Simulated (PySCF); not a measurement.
Compound: C6H7BF2.
Atom-mapped SMILES: `[CH2:1]=[CH:2][C:3]1=[C:4]([B:5]([F:6])[F:7])[CH2:8][CH2:9]1` (hydrogens: H10, H11 on C1; H12 on C2; H13, H14 on C8; H15, H16 on C9)

Computed with PySCF at CAM-B3LYP/def2-SVPD, non-relativistic, on one gas-phase PBE0-D3(BJ)/def2-SVP geometry that isn't relaxed in the solvent. The solvent is an IEF-PCM continuum (van der Waals radii × 1.2). Only the electrostatic response of the medium enters.

Gas phase at CAM-B3LYP/def2-SVPD: HOMO -8.22 eV, LUMO -0.88 eV, dipole 2.73 D.

What does the continuum do to the energy, the frontier levels and the dipole at CAM-B3LYP/def2-SVPD in chloroform and dimethylsulfoxide?

```tsv
solvent	ε	E(solvent) − E(gas) (kcal/mol)	polarisation term (kcal/mol)	distortion of the solute (kcal/mol)	HOMO (eV)	LUMO (eV)	dipole (D)
chloroform	4.711	-2.16	-2.36	0.20	-8.09	-0.77	3.28
dimethylsulfoxide	46.83	-2.98	-3.35	0.37	-8.06	-0.75	3.50
```

Polarisation term: ½ Σ q·V over the induced surface charges. Distortion: the rise of the solute's own energy as its density leaves the gas-phase optimum. From chloroform to dimethylsulfoxide the lowering changes by a factor 1.38, Onsager's factor (ε − 1)/(2ε + 1) by 1.36 and ε itself by 9.9.

Which radius a makes the point-dipole formula ΔE = −[(ε − 1)/(2ε + 1)]·μ²/a³ give the value in dimethylsulfoxide, with the gas-phase dipole?

μ = 1.073 au and |ΔE| = 0.00475 Eh give a = 2.59 Å; the farthest nucleus lies 3.68 Å from the centroid of the nuclei, so such a sphere wouldn't even hold the nuclei. The formula assumes a rigid point dipole at the centre of a sphere.

How does the static polarisability (CAM-B3LYP/def2-SVPD, frozen core, with the continuum's full static response) change?

| medium | isotropic (au) | principal values (au) | ⟨r²⟩ of the electrons (bohr²) |
| --- | --- | --- | --- |
| gas | 89.5 | 56.8, 83.0, 128.6 | 1357.8 |
| chloroform | 112.3 | 70.0, 101.0, 166.1 | 1357.2 |
| dimethylsulfoxide | 123.5 | 78.4, 109.2, 182.9 | 1357.0 |

The isotropic value in dimethylsulfoxide is 1.38 times the gas-phase one; no cavity-field correction is applied. ⟨r²⟩ is taken about the centre of nuclear charge.

Conformer computed: `[CH2:1]=[CH:2][C:3]1=[C:4]([B:5]([F:6])[F:7])[CH2:8][CH2:9]1`: C1–C2–C3–C4 -179°, C3–C4–B5–F6 -2°.

Cost: 3 timed runs behind this (TDDFT CAM-B3LYP/def2-SVPD; inputs of 16 atoms) needed 67 to 86 s of wall time each, on one thread (processor not recorded).
